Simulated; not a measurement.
Born–Oppenheimer molecular dynamics of ClH3Sn (5 atoms, charge 0, multiplicity 1). It starts at the highest image of a converged band, a first-order saddle point between two minima.

The calculation used an electronic-structure code, RKS r2SCANh/def2-SVP.

```
ensemble                      : NVE (velocity Verlet)
time step                     : 0.5 fs
steps asked                   : 200
starting velocities drawn for : 100 K
seed                          : 2597
```

Frames 1 fs apart, positions in Å, forces in eV/Å.

Velocities at 70.0 fs (Å/ps):

```
Sn -2.24 0.13 0.29
Cl 6.03 -0.26 2.13
H 49.69 3.98 73.55
H 6.23 2.45 -95.02
H -4.52 -12.11 -87.67
```

```xyz
5
Properties=species:S:1:pos:R:3:forces:R:3 time_fs=70.0 energy_less_start_eV=-1.365 T=3619
Sn 0.298 0.001 -0.346 -1.38 -0.03 -2.53
Cl 1.154 -0.003 1.683 1.17 0.04 3.13
H 1.887 -0.086 -1.215 -1.43 0.08 0.10
H -0.796 1.423 -0.372 0.84 -0.62 -0.32
H -0.865 -1.357 -0.293 0.80 0.52 -0.39
5
Properties=species:S:1:pos:R:3:forces:R:3 time_fs=71.0 energy_less_start_eV=-1.376 T=3647
Sn 0.295 0.001 -0.345 -1.15 -0.10 -2.65
Cl 1.160 -0.003 1.686 0.97 0.05 3.05
H 1.930 -0.082 -1.141 -1.49 0.07 -0.02
H -0.786 1.422 -0.469 0.82 -0.60 -0.15
H -0.865 -1.366 -0.382 0.85 0.59 -0.23
5
Properties=species:S:1:pos:R:3:forces:R:3 time_fs=72.0 energy_less_start_eV=-1.386 T=3674
Sn 0.293 0.001 -0.345 -0.91 -0.17 -2.72
Cl 1.167 -0.003 1.689 0.76 0.05 2.95
H 1.958 -0.077 -1.068 -1.47 0.06 -0.18
H -0.767 1.416 -0.567 0.77 -0.54 0.01
H -0.858 -1.370 -0.473 0.86 0.61 -0.06
5
Properties=species:S:1:pos:R:3:forces:R:3 time_fs=73.0 energy_less_start_eV=-1.394 T=3692
Sn 0.290 0.001 -0.346 -0.69 -0.23 -2.76
Cl 1.173 -0.004 1.694 0.56 0.06 2.86
H 1.973 -0.071 -0.996 -1.37 0.04 -0.36
H -0.742 1.405 -0.664 0.68 -0.45 0.16
H -0.842 -1.368 -0.566 0.82 0.58 0.10
5
Properties=species:S:1:pos:R:3:forces:R:3 time_fs=74.0 energy_less_start_eV=-1.391 T=3685
Sn 0.288 0.001 -0.346 -0.49 -0.26 -2.75
Cl 1.180 -0.004 1.698 0.36 0.06 2.76
H 1.974 -0.065 -0.927 -1.18 0.02 -0.56
H -0.710 1.389 -0.760 0.56 -0.32 0.29
H -0.819 -1.361 -0.657 0.75 0.50 0.25
5
Properties=species:S:1:pos:R:3:forces:R:3 time_fs=75.0 energy_less_start_eV=-1.369 T=3627
Sn 0.285 0.002 -0.347 -0.35 -0.28 -2.69
Cl 1.187 -0.004 1.704 0.17 0.07 2.66
H 1.964 -0.059 -0.864 -0.89 -0.01 -0.76
H -0.673 1.371 -0.854 0.43 -0.17 0.40
H -0.788 -1.349 -0.746 0.63 0.39 0.38
5
Properties=species:S:1:pos:R:3:forces:R:3 time_fs=76.0 energy_less_start_eV=-1.319 T=3498
Sn 0.283 0.002 -0.348 -0.27 -0.26 -2.58
Cl 1.194 -0.004 1.711 -0.02 0.07 2.55
H 1.946 -0.053 -0.808 -0.50 -0.03 -0.96
H -0.631 1.350 -0.943 0.30 -0.01 0.49
H -0.751 -1.333 -0.831 0.49 0.23 0.49
5
Properties=species:S:1:pos:R:3:forces:R:3 time_fs=77.0 energy_less_start_eV=-1.237 T=3288
Sn 0.280 0.002 -0.349 -0.26 -0.21 -2.43
Cl 1.201 -0.004 1.718 -0.19 0.07 2.43
H 1.923 -0.047 -0.762 -0.04 -0.06 -1.13
H -0.587 1.330 -1.028 0.17 0.14 0.57
H -0.710 -1.315 -0.911 0.33 0.05 0.57
5
Properties=species:S:1:pos:R:3:forces:R:3 time_fs=78.0 energy_less_start_eV=-1.128 T=3007
Sn 0.278 0.002 -0.350 -0.29 -0.12 -2.27
Cl 1.208 -0.004 1.726 -0.35 0.08 2.29
H 1.900 -0.042 -0.726 0.44 -0.08 -1.27
H -0.541 1.311 -1.107 0.05 0.27 0.64
H -0.665 -1.296 -0.987 0.15 -0.14 0.62
5
Properties=species:S:1:pos:R:3:forces:R:3 time_fs=79.0 energy_less_start_eV=-1.005 T=2691
Sn 0.275 0.002 -0.352 -0.30 -0.02 -2.11
Cl 1.215 -0.004 1.734 -0.50 0.08 2.11
H 1.881 -0.038 -0.702 0.85 -0.10 -1.35
H -0.495 1.294 -1.180 -0.04 0.36 0.70
H -0.620 -1.279 -1.056 -0.01 -0.31 0.65
5
Properties=species:S:1:pos:R:3:forces:R:3 time_fs=80.0 energy_less_start_eV=-0.889 T=2393
Sn 0.272 0.002 -0.353 -0.20 0.08 -1.99
Cl 1.221 -0.005 1.743 -0.64 0.08 1.91
H 1.869 -0.034 -0.691 1.09 -0.10 -1.36
H -0.449 1.281 -1.247 -0.12 0.41 0.77
H -0.574 -1.265 -1.119 -0.14 -0.46 0.67
5
Properties=species:S:1:pos:R:3:forces:R:3 time_fs=81.0 energy_less_start_eV=-0.796 T=2154
Sn 0.270 0.002 -0.355 0.07 0.16 -1.91
Cl 1.228 -0.005 1.752 -0.76 0.07 1.67
H 1.869 -0.032 -0.693 1.10 -0.11 -1.30
H -0.404 1.272 -1.306 -0.17 0.43 0.85
H -0.529 -1.255 -1.175 -0.24 -0.56 0.69
```

Of the whole run (100 fs, mean temperature of the second half 2553 K): The conserved energy stayed within 0.21 meV per atom of its start (net change -0.11 meV per atom), so the integration is sound. The kinetic energy rose, since the run started high on the potential surface and went downhill. A run of 0.1 ps of so small a system gives no equilibrium averages. The orbitals stay closed-shell, which can raise the energy where a bond breaks towards radicals; this wasn't checked here.

The run took 5.1 min on 1 thread of Intel(R) Xeon(R) 6975P-C (Granite Rapids) (shared host), peak memory 0.14 GiB.
